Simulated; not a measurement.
The gradient vanishes at this geometry of FH3OSi2 (point group Cs).

```xyz
7

Si    -0.9987    -0.0575    -0.0402
Si     1.3610     0.0749     0.0559
O      2.1741     1.3272    -0.3106
F     -1.6032     1.3358    -0.5375
H     -1.5294    -0.3652     1.3029
H     -1.3938    -1.1223    -0.9838
H      1.9899    -1.1931     0.5131
```
Charge 0, spin multiplicity 1.

### Question
A frequency calculation with frozen-core MP2/def2-TZVP, restricted follows. What does it show?

### Answer
Minimum. Vibrational wavenumbers (cm⁻¹): 46, 110, 284, 379, 405, 578 (the lowest ones). Another start of this set ends 184.2 kJ/mol lower at this level (bonds 1 F–Si, 3 H–Si, 2 O–Si; C1).
